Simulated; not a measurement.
The gradient vanishes at this geometry of C3H3 (charge +1), reached from a start meant as [C3H3]+, here in pieces C3H + H2 (point group Cs).

```xyz
6

C     -2.5381     0.4352     0.0000
C     -1.1958     0.5436     0.0000
C      0.0286     0.7694     0.0000
H      1.6820    -1.3049     0.0000
H      1.0755     1.0626     0.0000
H      0.9479    -1.5058     0.0000
```
Charge +1, spin multiplicity 1.

Question: Minimum or saddle, according to PBE/def2-TZVP, restricted?

Answer: First-order saddle, 153i cm⁻¹. Modes (cm⁻¹): 153i, 112, 132, 188, 261, 298, 786, 788, 1166, 2095, 3256, 4169. The lowest imaginary mode moves mainly H4, H6. Stepping along it and relaxing lowers the energy by 0.32 kcal/mol: the bonds are kept (pieces C3H + H2) (that point against this one: another conformation or arrangement), and the point group is then Cs (minimum of the loosely bound pieces). Another start of this set ends 5.72 kcal/mol lower than the final point (the intended structure, bonds C1–C2, C2–C3, C3–H4, C3–H5, C3–H6; C1). Which piece holds the charge is not read from the run. At the end point: Distances between the pieces and their soft modes are only loosely converged.
